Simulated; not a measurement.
Neutral einsteinium inside a hard spherical wall (all orbitals vanish at R), configuration held at [Rn] 5f11 7s2 and not refilled when levels cross. Method: scalar-relativistic Kohn-Sham, r2SCAN, spin-unpolarised, spherical densities, finite nucleus; meta-GGA in the generalised Kohn-Sham scheme; Fermi nuclear charge, rms radius 5.85 fm (estimated from 0.836 A^(1/3) + 0.57 fm); computed with a radial shooting solver on a logarithmic mesh with Libxc functionals. Eigenvalues in eV, with the zero of energy where the potential of the charges vanishes at infinity; a dash marks a level that is unbound or too diffuse for the functional's potential to be trusted. A positive occupied level is held by the wall or, in an anion where self-interaction has pushed it up, behind a barrier. The pressure on the wall is -dE/dV.

| R (bohr) | E (hartree) | kinetic (hartree) | e(6s) | e(6p) | e(5f) | e(7s) | e(7p, empty) | e(6d, empty) | pressure (GPa) |
|---|---|---|---|---|---|---|---|---|---|
| free | -33798.5358 | 41075.746 | -59.353 | -25.467 | -4.639 | -4.090 | -0.598 | -0.425 | 0 |
| 20 | -33798.5358 | 41075.746 | -59.353 | -25.467 | -4.639 | -4.090 | -0.597 | -0.425 | < 0.0001 |
| 12 | -33798.5356 | 41075.749 | -59.332 | -25.447 | -4.618 | -4.075 | -0.523 | -0.397 | 0.00362 |
| 7 | -33798.5013 | 41075.984 | -58.299 | -24.436 | -3.605 | -3.068 | 1.839 | 0.752 | 1.61 |
| 6 | -33798.4437 | 41076.283 | -57.381 | -23.561 | -2.702 | -1.848 | 4.280 | 1.839 | 5.92 |
| 5 | -33798.2799 | 41077.037 | -55.711 | -22.013 | -1.032 | 1.056 | 9.636 | 3.996 | 25.5 |
| 3.5 | -33796.9294 | 41083.055 | -48.354 | -15.122 | 6.849 | 19.070 | 37.997 | 14.714 | 450 |
| 3 | -33795.0251 | 41091.287 | -41.537 | -7.986 | 14.627 | 39.285 | 66.047 | 25.661 | 1540 |
| 2 | -33773.3375 | 41173.393 | 5.868 | 51.333 | 64.909 | 198.06 | 259.93 | 110.55 | 34000 |

Run times: 9 timed runs behind this took 0.15 to 0.2 s of wall time each (median 0.18 s), on one thread (processor not recorded).
